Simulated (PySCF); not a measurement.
The PySCF input:
```python
from pyscf import gto, scf, dft

mol = gto.Mole()
mol.atom = '''
    C     1.949925    0.125087    0.170866
    N     0.619121   -0.055391    0.579735
    C    -0.485555   -0.017495   -0.119711
    C    -1.772607   -0.248734    0.613846
    O    -0.395890    0.204691   -1.334458
    H     2.125045    1.124651   -0.241971
    H     2.559303    0.020118    1.073351
    H     2.270510   -0.639863   -0.544956
    H    -2.289284   -1.098712    0.173326
    H    -2.410034    0.626050    0.503764
    H    -1.572852   -0.435178    1.663999
'''
mol.basis = 'sto-3g'
mol.charge = 0
mol.spin = 1
mol.verbose = 3
mol.build()

mf = dft.UKS(mol)
mf.xc = 'm06'
mf.kernel()
```

Problem. What does this run give for the total energy, dipole moment?

Solution. 
```yaml
total_energy: -244.3996 Eh
dipole_moment: 0.70 D
```

These values belong to the state on which the SCF converged, which isn't shown to be the lowest.

Problem. Roughly what does it cost on one core?

Solution. very roughly 13 core-seconds.
